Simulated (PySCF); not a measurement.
Distorted geometries of Gd(OCH3)3

Gd(OCH3)3 (singlet in the valence; each metal's 4f electrons, 7 of them, lie in its core potential, out of spins and levels). PySCF 2.14.0, RKS B3LYP, Gd lcecp-1-SVP with ECP53, O def2-SVP, C def2-SVP, H def2-SVP; non-relativistic Hamiltonian with scalar-relativistic core potentials where named; density fitting; no spin-orbit coupling. Relaxed geometry:

```xyz
16

Gd    0.0000    0.0000    0.0134
O     2.0924    0.0043    0.0019
C     3.4802   -0.0007   -0.0107
H     3.8905    0.7032   -0.7633
H     3.9025    0.2996    0.9700
H     3.8921   -1.0036   -0.2452
O    -1.0499    1.8099    0.0019
C    -1.7395    3.0143   -0.0107
H    -2.5543    3.0177   -0.7633
H    -2.2107    3.2299    0.9700
H    -1.0769    3.8725   -0.2452
O    -1.0425   -1.8141    0.0019
C    -1.7407   -3.0136   -0.0107
H    -1.3362   -3.7209   -0.7633
H    -1.6918   -3.5294    0.9700
H    -2.8152   -2.8689   -0.2452
```

Question: Order these distorted geometries by energy above the relaxed one, lowest first.
A.
```xyz
16

Gd   -0.0971   -0.0419   -0.0591
O     2.0867   -0.0595   -0.1202
C     3.4554   -0.1922   -0.0095
H     3.8657    0.9178   -0.7811
H     4.0219    0.3387    1.0182
H     3.8953   -1.1336   -0.3378
O    -1.0583    1.7252   -0.1122
C    -1.7341    3.0852   -0.0603
H    -2.6477    2.9132   -0.8661
H    -2.1932    3.2630    0.9396
H    -1.1693    3.8165   -0.0886
O    -0.8685   -1.6051    0.0473
C    -1.7142   -2.8571    0.0112
H    -1.1825   -3.7377   -0.7576
H    -1.7012   -3.4912    1.0767
H    -2.9590   -2.9413   -0.0292
```
B.
```xyz
16

Gd    0.1525   -0.0327   -0.0185
O     2.2129    0.0592   -0.0557
C     3.4842    0.0689   -0.0601
H     3.7531    0.8244   -0.8631
H     3.7227    0.1677    1.0806
H     3.9384   -1.0308   -0.2141
O    -1.2163    1.9173   -0.0861
C    -1.8156    3.0133    0.0866
H    -2.3070    3.1734   -0.9222
H    -2.2908    3.2381    1.0922
H    -1.1074    3.7881   -0.2282
O    -1.0091   -1.8444    0.0146
C    -1.7211   -3.0074   -0.0949
H    -1.3447   -3.7948   -0.6478
H    -1.7282   -3.7196    1.0437
H    -2.7235   -2.8208   -0.2555
```
C.
```xyz
16

Gd   -0.0003    0.0054   -0.2092
O     2.1542   -0.1051    0.0501
C     3.4011   -0.0676   -0.0477
H     3.8615    0.7814   -0.7487
H     3.8093    0.3860    1.0179
H     3.9479   -0.9816   -0.2428
O    -0.9744    1.7943    0.0857
C    -1.7166    2.9800    0.0131
H    -2.6978    3.0195   -0.7672
H    -2.4482    3.2501    0.9589
H    -1.0602    4.0307   -0.2736
O    -1.0843   -1.8867    0.0603
C    -1.6741   -3.0141   -0.0062
H    -1.0106   -3.7272   -0.8269
H    -1.6679   -3.4879    0.8603
H    -2.8397   -2.9773   -0.0526
```

Answer: C (3.15 eV), B (3.58 eV), A (6.42 eV).

Question: Which forces (eV/Å) act in the one that lies 3.15 eV up?

Answer: 
```
Gd   0.61 -1.97  0.75
O   -7.94 -0.58 -0.92
C    7.13  4.19  2.14
H   -0.75 -1.38  0.49
H    0.12 -1.16 -1.78
H    0.36 -0.92 -0.24
O   -1.28  1.94 -0.34
C   -2.54  2.82 -0.36
H    2.74 -0.63  1.06
H    2.35 -0.74 -1.34
H   -1.52 -2.92  0.89
O    2.83  6.64 -0.25
C   -1.50 -3.04 -5.12
H   -2.51  0.98  1.61
H    0.85 -3.21  4.84
H    1.05 -0.02 -1.42
```
Forces carry noise of the integration grid, about 0.01 to 0.03 eV/Å.

A frequency check found unstable modes (4, the lowest at -34 cm⁻¹), so the relaxed geometry is a saddle point, or these are noise. An lcecp potential fixes the number of 4f electrons, so in runs with it no electron can move into or out of that shell.

Cost: 4 timed runs behind this (inputs of 16 atoms) took 6.7 to 28 s of wall time each, on 4 threads of Arm Neoverse V2. The hosts were shared, so the times are rough.
